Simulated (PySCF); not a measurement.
Method: delta-SCF UKS SCAN, pcX-2 on the ionised atom, pcseg-1 elsewhere, spin-free X2C (PySCF 2.14.0). Geometries: PBE0-D3(BJ)/def2-SVP; isolated species, one conformer each. Values against the vacuum level.

Problem. Order these sites by rising C 1s binding energy.
A. C4 in `[SiH3:1][N:2]1[CH2:3][CH2:4][CH2:5][CH2:6]1`
B. C2 in `[CH3:1][C:2]#[N+:3][BH2-:4][NH2:5]`
C. C1 in `[CH2:1]=[C:2]([F:3])[CH+:4][CH3:5]`
D. C5 in `[NH2:1][SiH2:2][CH:3]1[CH2:4][CH2:5][CH2:6]1`
E. C4 in `[CH3:1][NH2+:2][BH2-:3][C:4]#[N:5]`

Solution. D (290.27 eV), A (290.56 eV), E (290.86 eV), B (292.77 eV), C (297.44 eV).

The highest is bonded to C (double bond) and 2 H in a species of charge +1, the lowest to 2 C and 2 H; the range is 7.17 eV.

Problem. Rank by computed N 1s binding energy, lowest first.
A. N3 in `[CH3:1][C:2]#[N+:3][BH2-:4][NH2:5]`
B. Nitrogen in `N[SiH2]C1CCC1`
C. N5 in `[CH3:1][NH2+:2][BH2-:3][C:4]#[N:5]`

Solution. C (404.06 eV), B (404.50 eV), A (406.16 eV).

The highest is bonded to C (triple bond) and B, the lowest to C (triple bond); the range is 2.10 eV.

3 of these hole states are spin-contaminated (⟨S²⟩ up to 0.97, against 0.75; counted from 0.85) and less certain.

Run times: 5 timed runs behind this (inputs of 11 to 17 atoms) needed 30 to 59 s of wall time each (median 43 s), on one thread of Arm Neoverse V2 (where recorded). Some hosts were shared, so the times are rough.
